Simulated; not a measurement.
The numbers below are computed, except where a source is named.
Neutral livermorium, 116 electrons, occupied as [Rn] 5f14 6d10 7s2 7p4 (a chosen configuration; the ground configuration is not known). Code: a radial shooting solver on a logarithmic mesh with Libxc functionals. Model: scalar-relativistic Kohn-Sham, BLYP, spin-unpolarised, spherical densities, finite nucleus; Fermi nuclear charge, rms radius 6.12 fm (estimated from 0.836 A^(1/3) + 0.57 fm).

Radial electron density D(r) = 4 pi r^2 rho(r):

r (bohr),D(r) (e/bohr)
0.001829,135.5
0.002146,149.3
0.002518,162.1
0.002955,173.4
0.003468,182.1
0.00407,187.4
0.004776,188.7
0.00556,186.0
0.006524,179.3
0.007656,170.2
0.008985,160.9
0.01054,154.7
0.01237,155.2
0.01452,164.8
0.01704,183.7
0.02,208.6
0.02347,232.1
0.02754,245.6
0.03232,243.0
0.03792,225.4
0.0445,203.9
0.05222,194.1
0.06129,205.5
0.07192,230.5
0.0844,246.6
0.09904,234.6
0.1162,200.2
0.1364,172.8
0.1601,174.5
0.1878,191.6
0.2204,188.2
0.2587,150.7
0.3035,104.9
0.3562,82.35
0.418,82.99
0.4906,83.54
0.5757,71.26
0.6756,53.06
0.7928,38.75
0.9229,30.22
1.083,23.63
1.271,17.62
1.492,12.32
1.75,8.261
2.054,5.448
2.41,3.586
2.829,2.339
3.319,1.470
3.895,0.8547
4.571,0.4410
5.364,0.1944
6.295,0.07057
7.387,0.02039
8.669,0.004560
10.17,0.0007623

D(r) has 5 maxima, at r = 0.00463, 0.0291, 0.0858, 0.202, 0.460 bohr, and minima at 0.0113, 0.0522, 0.147, 0.380 bohr, inside which lie 1.76, 10.45, 30.32, 62.92 electrons.

The calculation behind this took 3.9 s of wall time on one thread (processor not recorded).
